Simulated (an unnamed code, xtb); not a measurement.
# Two structures of CH4GaSi−

Structure I: a singlet given by its coordinates. Structure II: a singlet given by its coordinates. Both are isolated ions in the gas phase, relaxed with B3LYP-D3(BJ)/def2-SVPD.

I (Å):

```xyz
7

C     1.8231   -2.1181   -1.7079
Ga    1.7332    0.4215   -1.2929
Si    0.4232   -1.7654   -0.6094
H     1.6613   -2.2195   -2.7884
H     2.8606   -2.3411   -1.4262
H     1.1820   -1.7451    0.7412
H     2.8499    0.2879   -2.5408
```

Close contacts (Å): C1–Si3 1.81, Ga2–Si3 2.64, C1–H4 1.10, C1–H5 1.10, Ga2–H7 1.68, Si3–H6 1.55.

II (Å):

```yaml
atoms:
  - { symbol: C, position_ang: [2.1273, -1.7379, -2.0572] }
  - { symbol: Ga, position_ang: [0.8297, -0.4339, -3.1215] }
  - { symbol: Si, position_ang: [1.3759, -0.7803, -0.5827] }
  - { symbol: H, position_ang: [3.1469, -1.3951, -2.3196] }
  - { symbol: H, position_ang: [2.0866, -2.8362, -2.1215] }
  - { symbol: H, position_ang: [0.5135, -1.7816, 0.1712] }
  - { symbol: H, position_ang: [2.4455, -0.4330, 0.4461] }
```

Close contacts (Å): C1–Ga2 2.13, C1–Si3 1.91, Ga2–Si3 2.62, C1–H4 1.11, C1–H5 1.10, Si3–H6 1.52, Si3–H7 1.52.

Question: Which of the two would you expect CCSD(T)/def2-SVPD + ΔMP2/def2-TZVPPD electronic energies to favour?

Answer: Structure II; the calculation gives E(II) − E(I) = −59.2 kJ/mol.

Level by level:

```json
{"level": "B3LYP-D3(BJ)/def2-SVPD", "geometry": "B3LYP-D3(BJ)/def2-SVPD", "E(II) − E(I) (kJ/mol)": "−55.3", "departure from the last row (kJ/mol)": "+3.9", "job, with rough time for the two": "optimisation, 74 s"}
{"level": "HF/def2-SVPD", "geometry": "B3LYP-D3(BJ)/def2-SVPD", "E(II) − E(I) (kJ/mol)": "−80.7", "departure from the last row (kJ/mol)": "−21.5", "job, with rough time for the two": "part of the CCSD(T) run"}
{"level": "MP2/def2-SVPD", "geometry": "B3LYP-D3(BJ)/def2-SVPD", "E(II) − E(I) (kJ/mol)": "−61.2", "departure from the last row (kJ/mol)": "−2.1", "job, with rough time for the two": "part of the CCSD(T) run"}
{"level": "CCSD(T)/def2-SVPD", "geometry": "B3LYP-D3(BJ)/def2-SVPD", "E(II) − E(I) (kJ/mol)": "−56.2", "departure from the last row (kJ/mol)": "+3.0", "job, with rough time for the two": "single point"}
{"level": "CCSD(T)/def2-SVPD + ΔMP2/def2-TZVPPD", "geometry": "B3LYP-D3(BJ)/def2-SVPD", "E(II) − E(I) (kJ/mol)": "−59.2", "departure from the last row (kJ/mol)": "", "job, with rough time for the two": "single point, 30 s"}
```

The levels shown agree on the order. The largest departure from CCSD(T)/def2-SVPD + ΔMP2/def2-TZVPPD is that of HF/def2-SVPD, 21.5 kJ/mol. Levels run at GFN2-xTB geometries aren't shown. The last row adds to CCSD(T) the change of the MP2 difference between the two basis sets, here −3.0 kJ/mol.

With harmonic frequencies from B3LYP-D3(BJ)/def2-SVPD (ideal gas, rigid rotor, one conformer each, 298.15 K, 1 atm): on the last row, ΔE + ΔZPE = −55.9, ΔH = −56.2, ΔG = −55.2 kJ/mol.

The correlated steps freeze 15 core orbitals; the filled d shell of Ga is correlated, in a basis made for valence electrons. Codes used: unnamed code; the last row on 2 threads of Arm Neoverse V1 on a shared host.
